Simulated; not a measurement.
Input (B3LYP-D3(BJ)/def2-TZVP):

Input:
```yaml
crystal:
  periodic: [false, false, false]
  atoms:
    - {symbol: Cd, position_ang: [0.01273229, -0.03967304, -0.03496870]}
    - {symbol: I, position_ang: [-0.22537519, 2.03504348, -1.63488647]}
    - {symbol: I, position_ang: [0.24418266, -2.03001855, 1.68037438]}
basis:
  gaussian:
    orbitals: def2-TZVP
hamiltonian:
  xc: b3lyp
  dispersion: d3bj
magnetization: {spin_polarized: true, initial_magnetization: 2}
relax: {f_tol: 0.002, max_steps: 150}
```

Output:

```
WARN dft: RAYON_NUM_THREADS=1 ignored (pool sized by the plan → 1); use --threads N
Functional definition: B3LYP
integrals: 0.12 GiB planned
1393 factors; integrals over basis functions are off by at most 1.8e-4 eV
mean field: 1.26 GiB planned
mean field evaluation 1: about -20773.0527 eV, gradient 1.0e1 eV
mean field evaluation 2: about -20772.7294 eV, gradient 1.5e1 eV
mean field evaluation 4: about -20773.4325 eV, gradient 3.3e0 eV
mean field evaluation 8: about -20773.5865 eV, gradient 1.2e-1 eV
mean field evaluation 16: about -20773.5865 eV, gradient 3.0e-4 eV
mean field evaluation 32: about -20773.5865 eV, gradient 1.4e-10 eV
mean field evaluation 64: about -20773.5865 eV, gradient 2.5e-2 eV
mean field evaluation 96: about -20773.3584 eV, gradient 4.2e-1 eV
mean field evaluation 128: about -20772.8065 eV, gradient 1.7e-1 eV
mean field -20773.58653936 eV, -763.4152244787 hartree, gradient 1.4e-10 eV, S^2 2.005034; 14 other end points of the search recorded, 0 dependent functions left out
the calculation of the forces begins
reference -20773.58675360 eV, -763.4152323518 hartree; 36, 34 occupied and 104, 106 virtual orbitals, 1393 factors
relax step   1: F+E_penalty+E_count = -20773.80004226 eV  Δ(F+E_penalty+E_count) = +0.000e0 eV  max|allowed force component| = 1.796e0 eV/Å  Δτ_max = 0.0000 Å  (570 SCF iters, accepted)
these checks for a lower state are left out or cut short: starts, cluster_reference, orbital_swaps, neighbouring_geometries, increment
integrals: 0.12 GiB planned
1393 factors; integrals over basis functions are off by at most 2.2e-4 eV
mean field: 1.25 GiB planned
mean field -20774.15594231 eV, -763.4361496513 hartree, gradient 6.2e-11 eV, S^2 2.005150; 0 other end points of the search recorded, 0 dependent functions left out
the calculation of the forces begins
reference -20774.15616239 eV, -763.4361577389 hartree; 36, 34 occupied and 104, 106 virtual orbitals, 1393 factors
relax step   2: F+E_penalty+E_count = -20774.35836743 eV  Δ(F+E_penalty+E_count) = -5.583e-1 eV  max|allowed force component| = 6.292e-1 eV/Å  Δτ_max = 0.1950 Å  (126 SCF iters, accepted)
these checks for a lower state are left out or cut short: starts, cluster_reference, orbital_swaps, neighbouring_geometries, increment
integrals: 0.12 GiB planned
1393 factors; integrals over basis functions are off by at most 2.4e-4 eV
mean field: 1.26 GiB planned
mean field evaluation 160: about -20774.2718 eV, gradient 1.6e-5 eV
mean field -20774.27182249 eV, -763.4404081692 hartree, gradient 5.2e-6 eV, S^2 2.005243; 0 other end points of the search recorded, 0 dependent functions left out
the calculation of the forces begins
reference -20774.27204576 eV, -763.4404163744 hartree; 36, 34 occupied and 104, 106 virtual orbitals, 1393 factors
relax step   3: F+E_penalty+E_count = -20774.46901208 eV  Δ(F+E_penalty+E_count) = -1.106e-1 eV  max|allowed force component| = 2.461e-1 eV/Å  Δτ_max = 0.1040 Å  (76 SCF iters, accepted)
these checks for a lower state are left out or cut short: starts, cluster_reference, orbital_swaps, neighbouring_geometries, increment
integrals: 0.12 GiB planned
1393 factors; integrals over basis functions are off by at most 2.5e-4 eV
mean field: 1.25 GiB planned
mean field -20774.31133449 eV, -763.4418602086 hartree, gradient 4.1e-6 eV, S^2 2.005510; 0 other end points of the search recorded, 0 dependent functions left out
the calculation of the forces begins
reference -20774.31156095 eV, -763.4418685308 hartree; 36, 34 occupied and 104, 106 virtual orbitals, 1393 factors
relax step   4: F+E_penalty+E_count = -20774.50369147 eV  Δ(F+E_penalty+E_count) = -3.468e-2 eV  max|allowed force component| = 7.414e-2 eV/Å  Δτ_max = 0.2000 Å  (79 SCF iters, accepted)
these checks for a lower state are left out or cut short: starts, cluster_reference, orbital_swaps, neighbouring_geometries, increment
integrals: 0.12 GiB planned
1393 factors; integrals over basis functions are off by at most 2.4e-4 eV
mean field: 1.25 GiB planned
mean field evaluation 192: about -20774.3328 eV, gradient 2.4e-5 eV
mean field -20774.33278803 eV, -763.4426486117 hartree, gradient 2.7e-6 eV, S^2 2.005782; 0 other end points of the search recorded, 0 dependent functions left out
the calculation of the forces begins
[...]
reference -20774.33301398 eV, -763.4426569151 hartree; 36, 34 occupied and 104, 106 virtual orbitals, 1393 factors
relax step   5: F+E_penalty+E_count = -20774.52675762 eV  Δ(F+E_penalty+E_count) = -2.307e-2 eV  max|allowed force component| = 9.983e-2 eV/Å  Δτ_max = 0.2000 Å  (79 SCF iters, accepted)
these checks for a lower state are left out or cut short: starts, cluster_reference, orbital_swaps, neighbouring_geometries, increment
integrals: 0.12 GiB planned
1393 factors; integrals over basis functions are off by at most 2.2e-4 eV
mean field: 1.25 GiB planned
mean field -20774.36277957 eV, -763.4437507804 hartree, gradient 4.8e-6 eV, S^2 2.006116; 0 other end points of the search recorded, 0 dependent functions left out
the calculation of the forces begins
reference -20774.36300509 eV, -763.4437590681 hartree; 36, 34 occupied and 104, 106 virtual orbitals, 1393 factors
relax step   6: F+E_penalty+E_count = -20774.55926611 eV  Δ(F+E_penalty+E_count) = -3.251e-2 eV  max|allowed force component| = 1.333e-1 eV/Å  Δτ_max = 0.1984 Å  (80 SCF iters, accepted)
these checks for a lower state are left out or cut short: starts, cluster_reference, orbital_swaps, neighbouring_geometries, increment
integrals: 0.12 GiB planned
1393 factors; integrals over basis functions are off by at most 2.1e-4 eV
mean field: 1.25 GiB planned
mean field evaluation 224: about -20774.4077 eV, gradient 2.0e-5 eV
mean field -20774.40774328 eV, -763.4454031662 hartree, gradient 4.2e-6 eV, S^2 2.006446; 0 other end points of the search recorded, 0 dependent functions left out
the calculation of the forces begins
reference -20774.40796727 eV, -763.4454113976 hartree; 36, 34 occupied and 104, 106 virtual orbitals, 1393 factors
relax step   7: F+E_penalty+E_count = -20774.60970666 eV  Δ(F+E_penalty+E_count) = -5.044e-2 eV  max|allowed force component| = 1.665e-1 eV/Å  Δτ_max = 0.1936 Å  (81 SCF iters, accepted)
these checks for a lower state are left out or cut short: starts, cluster_reference, orbital_swaps, neighbouring_geometries, increment
integrals: 0.12 GiB planned
1393 factors; integrals over basis functions are off by at most 2.3e-4 eV
mean field: 1.25 GiB planned
mean field -20774.46966287 eV, -763.4476786690 hartree, gradient 6.6e-6 eV, S^2 2.006681; 0 other end points of the search recorded, 0 dependent functions left out
the calculation of the forces begins
reference -20774.46988406 eV, -763.4476867978 hartree; 36, 34 occupied and 104, 106 virtual orbitals, 1393 factors
relax step   8: F+E_penalty+E_count = -20774.68119561 eV  Δ(F+E_penalty+E_count) = -7.149e-2 eV  max|allowed force component| = 1.884e-1 eV/Å  Δτ_max = 0.1940 Å  (71 SCF iters, accepted)
these checks for a lower state are left out or cut short: starts, cluster_reference, orbital_swaps, neighbouring_geometries, increment
integrals: 0.12 GiB planned
1393 factors; integrals over basis functions are off by at most 2.4e-4 eV
mean field: 1.25 GiB planned
mean field evaluation 256: about -20774.5473 eV, gradient 2.5e-5 eV
mean field -20774.54726212 eV, -763.4505303890 hartree, gradient 3.5e-6 eV, S^2 2.006722; 0 other end points of the search recorded, 0 dependent functions left out
the calculation of the forces begins
reference -20774.54748048 eV, -763.4505384138 hartree; 36, 34 occupied and 104, 106 virtual orbitals, 1393 factors
relax step   9: F+E_penalty+E_count = -20774.77229623 eV  Δ(F+E_penalty+E_count) = -9.110e-2 eV  max|allowed force component| = 2.244e-1 eV/Å  Δτ_max = 0.1948 Å  (72 SCF iters, accepted)
these checks for a lower state are left out or cut short: starts, cluster_reference, orbital_swaps, neighbouring_geometries, increment
integrals: 0.12 GiB planned
1393 factors; integrals over basis functions are off by at most 2.3e-4 eV
mean field: 1.24 GiB planned
mean field -20774.64860480 eV, -763.4542546638 hartree, gradient 1.5e-5 eV, S^2 2.006480; 0 other end points of the search recorded, 0 dependent functions left out
the calculation of the forces begins
reference -20774.64882055 eV, -763.4542625923 hartree; 36, 34 occupied and 104, 106 virtual orbitals, 1393 factors
relax step  10: F+E_penalty+E_count = -20774.89127182 eV  Δ(F+E_penalty+E_count) = -1.190e-1 eV  max|allowed force component| = 2.731e-1 eV/Å  Δτ_max = 0.1968 Å  (53 SCF iters, accepted)
these checks for a lower state are left out or cut short: starts, cluster_reference, orbital_swaps, neighbouring_geometries, increment
integrals: 0.12 GiB planned
1393 factors; integrals over basis functions are off by at most 2.3e-4 eV
mean field: 1.25 GiB planned
mean field -20774.77427570 eV, -763.4588729844 hartree, gradient 7.5e-6 eV, S^2 2.005974; 0 other end points of the search recorded, 0 dependent functions left out
the calculation of the forces begins
reference -20774.77448890 eV, -763.4588808192 hartree; 36, 34 occupied and 104, 106 virtual orbitals, 1393 factors
relax step  11: F+E_penalty+E_count = -20775.03623705 eV  Δ(F+E_penalty+E_count) = -1.450e-1 eV  max|allowed force component| = 3.092e-1 eV/Å  Δτ_max = 0.1967 Å  (49 SCF iters, accepted)
these checks for a lower state are left out or cut short: starts, cluster_reference, orbital_swaps, neighbouring_geometries, increment
integrals: 0.12 GiB planned
1393 factors; integrals over basis functions are off by at most 2.2e-4 eV
mean field: 1.25 GiB planned
mean field evaluation 288: about -20774.8971 eV, gradient 5.9e-3 eV
mean field -20774.89706568 eV, -763.4633854327 hartree, gradient 2.6e-5 eV, S^2 2.005322; 0 other end points of the search recorded, 0 dependent functions left out
the calculation of the forces begins
reference -20774.89727533 eV, -763.4633931371 hartree; 36, 34 occupied and 104, 106 virtual orbitals, 1393 factors
relax step  12: F+E_penalty+E_count = -20775.17574725 eV  Δ(F+E_penalty+E_count) = -1.395e-1 eV  max|allowed force component| = 2.235e-1 eV/Å  Δτ_max = 0.1964 Å  (41 SCF iters, accepted)
these checks for a lower state are left out or cut short: starts, cluster_reference, orbital_swaps, neighbouring_geometries, increment
integrals: 0.12 GiB planned
1393 factors; integrals over basis functions are off by at most 2.1e-4 eV
mean field: 1.25 GiB planned
mean field -20774.89582683 eV, -763.4633399057 hartree, gradient 2.4e-5 eV, S^2 2.004703; 0 other end points of the search recorded, 0 dependent functions left out
the calculation of the forces begins
reference -20774.89603516 eV, -763.4633475619 hartree; 36, 34 occupied and 104, 106 virtual orbitals, 1393 factors
relax step  13: F+E_penalty+E_count = -20775.18546500 eV  Δ(F+E_penalty+E_count) = -9.718e-3 eV  max|allowed force component| = 3.217e-1 eV/Å  Δτ_max = 0.1950 Å  (38 SCF iters, accepted)
these checks for a lower state are left out or cut short: starts, cluster_reference, orbital_swaps, neighbouring_geometries, increment
integrals: 0.12 GiB planned
1393 factors; integrals over basis functions are off by at most 2.2e-4 eV
mean field: 1.25 GiB planned
mean field -20774.92834184 eV, -763.4645348103 hartree, gradient 1.8e-5 eV, S^2 2.005019; 0 other end points of the search recorded, 0 dependent functions left out
the calculation of the forces begins
reference -20774.92855094 eV, -763.4645424948 hartree; 36, 34 occupied and 104, 106 virtual orbitals, 1393 factors
relax step  14: F+E_penalty+E_count = -20775.21337127 eV  Δ(F+E_penalty+E_count) = -2.791e-2 eV  max|allowed force component| = 2.526e-2 eV/Å  Δτ_max = 0.0866 Å  (40 SCF iters, accepted)
these checks for a lower state are left out or cut short: starts, cluster_reference, orbital_swaps, neighbouring_geometries, increment
integrals: 0.12 GiB planned
1393 factors; integrals over basis functions are off by at most 2.2e-4 eV
mean field: 1.25 GiB planned
mean field -20774.92816542 eV, -763.4645283270 hartree, gradient 2.5e-5 eV, S^2 2.004994; 0 other end points of the search recorded, 0 dependent functions left out
the calculation of the forces begins
reference -20774.92837444 eV, -763.4645360084 hartree; 36, 34 occupied and 104, 106 virtual orbitals, 1393 factors
relax step  15: F+E_penalty+E_count = -20775.21358156 eV  Δ(F+E_penalty+E_count) = -2.103e-4 eV  max|allowed force component| = 3.993e-3 eV/Å  Δτ_max = 0.0062 Å  (35 SCF iters, accepted)
these checks for a lower state are left out or cut short: starts, cluster_reference, orbital_swaps, neighbouring_geometries, increment
integrals: 0.12 GiB planned
1393 factors; integrals over basis functions are off by at most 2.2e-4 eV
mean field: 1.25 GiB planned
mean field -20774.92809503 eV, -763.4645257404 hartree, gradient 3.4e-5 eV, S^2 2.004989; 0 other end points of the search recorded, 0 dependent functions left out
the calculation of the forces begins
reference -20774.92830405 eV, -763.4645334215 hartree; 36, 34 occupied and 104, 106 virtual orbitals, 1393 factors
relax step  16: F+E_penalty+E_count = -20775.21358852 eV  Δ(F+E_penalty+E_count) = -6.953e-6 eV  max|allowed force component| = 2.803e-4 eV/Å  Δτ_max = 0.0014 Å  (30 SCF iters, accepted)
integrals: 0.12 GiB planned
1393 factors; integrals over basis functions are off by at most 2.2e-4 eV
mean field: 1.25 GiB planned
mean field evaluation 320: about -20774.8874 eV, gradient 1.8e-1 eV
mean field -20774.92809503 eV, -763.4645257404 hartree, gradient 3.4e-5 eV, S^2 2.004989; 4 other end points of the search recorded, 0 dependent functions left out
the calculation of the forces begins
reference -20774.92830405 eV, -763.4645334215 hartree; 36, 34 occupied and 104, 106 virtual orbitals, 1393 factors
Total energy: -20775.21379753 eV, -763.4750251136 hartree
Atom 0 at     0.092296    -1.020072    -1.244541 Å, force    -0.000020     0.000246     0.000280 eV/Å
Atom 1 at    -0.180898     1.795778    -0.435304 Å, force     0.000009    -0.000111    -0.000164 eV/Å
Atom 2 at     0.120142    -0.810354     1.690365 Å, force     0.000012    -0.000135    -0.000117 eV/Å
Dipole moment:     0.026102    -0.321879    -0.398321 e Å
```
